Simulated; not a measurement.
Reactions of CH₂FGaO (`O=[CH][GaH][F]`).

Computed with an electronic-structure code on PBE0-D4/def2-TZVP structures; ΔE is electronic, products minus reactants. CCSD(T)/CBS adds triple-zeta CCSD(T) − MP2 to the extrapolated MP2 energy (def2 sets, frozen cores). This one scheme is used for every species. For Ga outer-core shells are correlated without core-valence functions, which leaves a few kJ/mol of doubt a bond. Scalar relativity is left out up to krypton. Each species was taken in one conformer, which may not be the lowest.

Q: Order these by ΔE at CCSD(T)/CBS, lowest first. (An estimate is asked.)
A. `O=[CH][GaH][F]` + H₂ → `[F][GaH2]` + `C=O`
B. `O=[CH][GaH][F]` + `[GaH3]` → `[F][GaH][GaH2]` + `C=O`
C. `O=[CH][GaH][F]` + `C#CS` → `C#CSC=O` + `[F][GaH2]`
D. `O=[CH][GaH][F]` + CH₃NH₂ → `CNC=O` + `[F][GaH2]`
E. `O=[CH][GaH][F]` + HCl → `[F][GaH][Cl]` + `C=O`

A: E (-143.8 kJ/mol), D (-82.8 kJ/mol), B (-71.2 kJ/mol), A (-42.1 kJ/mol), C (-30.3 kJ/mol).

Largest T1 diagnostic: 0.017, for `C#CSC=O`.

Wall-clock times of runs on species here: PBE0-D4/def2-TZVP vibrational analysis (12 runs), 0.15 to 94 s each. They ran on 2 threads of AMD EPYC 9R45 or Arm Neoverse V1 (where recorded). Some shared hosts; development build.
